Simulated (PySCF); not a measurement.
A side-by-side comparison of computed properties.

First species: C₇H₁₀SSi.
InChI=1S/C7H10SSi/c1-6(8)7-3-2-4-9-5-7/h2,4-5H,3,9H2,1H3

Second species: C4H9ClN2Si2.
SMILES: `CN1C[Si@@H](Cl)C[Si@H]1C#N`

Levels: PBE0/pcSseg-1 for HOMO energy, LUMO energy and HOMO–LUMO gap. Geometries: GFN2-xTB. Each species is one conformer at its optimised geometry, gas phase, non-relativistic unless stated; the electronic structure was computed with PySCF and density fitting.

Dipoles, sizes and rotational constants follow the conformer. The torsions of the flexible species, by atom-mapped SMILES:
- `[CH3:1][C:2](=[S:3])[C:4]1=[CH:5][SiH2:6][CH:7]=[CH:8][CH2:9]1`: C1–C2–C4–C5 -17°

The conformers of `CN1C[Si@@H](Cl)C[Si@H]1C#N` aren't listed.

```csv
property,column X,column Y
HOMO energy,-6.36 eV,-6.95 eV
LUMO energy,-2.68 eV,-0.71 eV
HOMO–LUMO gap,3.68 eV,6.24 eV
```

**Question.** Which column belongs to which species?

**Answer.** Column X is the first species and column Y the second. The first has 19 atoms and 82 electrons, the second 18 and 92.

**Question.** How does each property change from the first species to the second?

**Answer.** HOMO energy -0.59 eV; LUMO energy +1.97 eV; HOMO–LUMO gap +2.56 eV.

Run times: two timed runs behind this (PBE0/pcSseg-1 NMR shielding; inputs of 18 to 19 atoms) took 51 s of wall time each, on one thread of Arm Neoverse V1 or Arm Neoverse V2. The hosts were shared with other jobs, which can slow a run.
